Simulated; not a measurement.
Problem. The mean radii <r> (bohr) of the occupied orbitals of an atom or ion are listed with their occupations. Method: scalar-relativistic Kohn-Sham, LDA (Slater exchange, Perdew-Wang correlation), spin-polarised, spherical densities, finite nucleus; Fermi nuclear charge, rms radius of each element as measured or else 0.836 A^(1/3) + 0.57 fm; computed with a radial shooting solver on a logarithmic mesh with Libxc functionals.

| orbital | occ. | <r> |
|---|---|---|
| 1s up | 1 | 0.009139 |
| 1s down | 1 | 0.009139 |
| 2s up | 1 | 0.03844 |
| 2s down | 1 | 0.03844 |
| 2p up | 3 | 0.03967 |
| 2p down | 3 | 0.03967 |
| 3s up | 1 | 0.1009 |
| 3s down | 1 | 0.1009 |
| 3p up | 3 | 0.1118 |
| 3p down | 3 | 0.1118 |
| 3d up | 5 | 0.1037 |
| 3d down | 5 | 0.1037 |
| 4s up | 1 | 0.2151 |
| 4s down | 1 | 0.2151 |
| 4p up | 3 | 0.2448 |
| 4p down | 3 | 0.2448 |
| 4d up | 5 | 0.2531 |
| 4d down | 5 | 0.2531 |
| 4f up | 7 | 0.2393 |
| 4f down | 7 | 0.2393 |
| 5s up | 1 | 0.4213 |
| 5s down | 1 | 0.4213 |
| 5p up | 3 | 0.4925 |
| 5p down | 3 | 0.4925 |
| 5d up | 5 | 0.5526 |
| 5d down | 5 | 0.5524 |
| 6s up | 1 | 0.8373 |
| 6s down | 1 | 0.8360 |
| 5f up | 7 | 0.6378 |
| 5f down | 7 | 0.6369 |
| 6p up | 3 | 1.032 |
| 6p down | 3 | 1.030 |
| 6d up | 5 | 1.292 |
| 6d down | 3 | 1.292 |

Name the element and its charge. Open shells, if any, are filled with parallel spins first.

Solution. Z = 116, livermorium, charge +8: Lv8+ in [Rn] 5f14 6d8. The 1s radius gives Z: for a bare nucleus <r> = (2 gamma + 1)/(2Z) with gamma = sqrt(1 - (Z/c)^2), 0.0089 bohr for Z = 116, and screening makes it slightly larger (0.009139 here). The occupations add up to 108, and the charge is Z minus that.

Time and hardware: the calculation behind this needed 0.39 s (wall time) on one thread (processor not recorded).
